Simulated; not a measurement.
Br IV, configuration [Ar] 3d10 4s2 4p1.5 4d0.5 (fractional occupations, a model configuration).

Calculated with a radial shooting solver on a logarithmic mesh with Libxc functionals: scalar-relativistic Kohn-Sham, XLYP, spin-unpolarised, spherical densities, finite nucleus; Fermi nuclear charge, rms radius 4.1629 fm.

Energy parts (eV):
part                       energy
total                  -70866.418
kinetic                 72405.297
electron-nucleus      -169596.814
Hartree                 28820.136
exchange-correlation    -2495.037

Orbitals (lengths in bohr, moments of r in powers of bohr; <r^-3> diverges for s and p1/2; r(90%) holds 90 % of the orbital's charge):
1s: occ. 2; eigenvalue (eV) -13364.21; r(90%) 0.0764; <r> 0.04274; <r^2> 0.002460
2s: occ. 2; eigenvalue (eV) -1774.245; r(90%) 0.293; <r> 0.1895; <r^2> 0.04235
2p: occ. 6; eigenvalue (eV) -1569.998; r(90%) 0.270; <r> 0.1654; <r^-3> 1358; <r^2> 0.03348
3s: occ. 2; eigenvalue (eV) -278.0064; r(90%) 0.821; <r> 0.5512; <r^2> 0.3494
3p: occ. 6; eigenvalue (eV) -213.4964; r(90%) 0.861; <r> 0.5635; <r^-3> 197.5; <r^2> 0.3719
3d: occ. 10; eigenvalue (eV) -106.6933; r(90%) 0.966; <r> 0.5870; <r^-3> 23.44; <r^2> 0.4261
4s: occ. 2; eigenvalue (eV) -55.3346; r(90%) 2.24; <r> 1.537; <r^2> 2.674
4p: occ. 1.5; eigenvalue (eV) -40.8570; r(90%) 2.59; <r> 1.754; <r^-3> 21.81; <r^2> 3.507
4d: occ. 0.5; eigenvalue (eV) -21.7047; r(90%) 3.77; <r> 2.490; <r^-3> 1.537; <r^2> 7.146
5s: occ. 0; eigenvalue (eV) -20.2885; r(90%) 4.95; <r> 3.496; <r^2> 13.64
5p: occ. 0; eigenvalue (eV) -16.2525; r(90%) 5.65; <r> 3.990; <r^-3> 5.282; <r^2> 17.82
4f: occ. 0; eigenvalue (eV) -10.3983; r(90%) 6.34; <r> 4.292; <r^-3> 0.03445; <r^2> 20.82

The highest occupied level is 4d at -21.705 eV. Summed over all electrons, <r^2> = 21.66 bohr^2, which gives a Langevin (diamagnetic) susceptibility term of -17.2 x 10^-6 cm^3/mol.

The calculation behind this took 0.11 s on one thread of Arm Neoverse V2. The host was shared with other jobs.
